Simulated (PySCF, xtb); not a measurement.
One start, two levels: [B4]+, start arrangement: rhombus.

```xyz
4

B     -0.7870     0.1428     0.2171
B     -0.0761     1.0610    -0.9739
B      0.7870    -0.1428    -0.2171
B      0.0761    -1.0610     0.9739
```
Charge +1, spin multiplicity 2.

With GFN2-xTB (xtb 6.7.1) the first stationary point (minimum) lies 99.4 kJ/mol below the start; the atoms rearrange to a network that is planar, 4 bonds (4 B with 2 neighbours); point group D4h.

### Question
What does PBE0-D3(BJ)/def2-SVP, unrestricted, density fitting in PySCF give from the same start?

### Answer
A different structure: the first stationary point (minimum) lies 11.71 kJ/mol below the start; the network of the start is kept, and the end is planar, 5 bonds (2 B with 2 neighbours, 2 B with 3 neighbours); point group D2h.
Bonds (Å): B1–B2 1.601, B1–B3 1.636, B1–B4 1.608, B2–B3 1.601, B3–B4 1.608; angles (°): B2–B1–B3 59.3, B2–B1–B4 118.7, B3–B1–B4 59.4, B1–B2–B3 61.4, B1–B3–B2 59.3, B1–B3–B4 59.4, B2–B3–B4 118.7, B1–B4–B3 61.1. The multiplicity was held at 2; other spin states were not compared, and one may lie lower.
GFN2-xTB: This xTB method has no spin polarisation; the multiplicity only sets the occupations.
PBE0-D3(BJ): Another start of this set ends 60.3 kJ/mol lower at this level (planar, 4 bonds (4 B with 2 neighbours); D2h).
PBE0-D3(BJ): <S²> is 1.40 against 0.75 for a pure state, so the energy is that of a mixture of spin states. Bonds are judged by distance (1.2 times the sum of covalent radii, 1.32 for bridging hydrogen, 1.5 where pieces are held stiffly; atoms across a flat four-ring of two O, N, S or halogen bridges, and doubly bridged s-block atoms, are not joined).
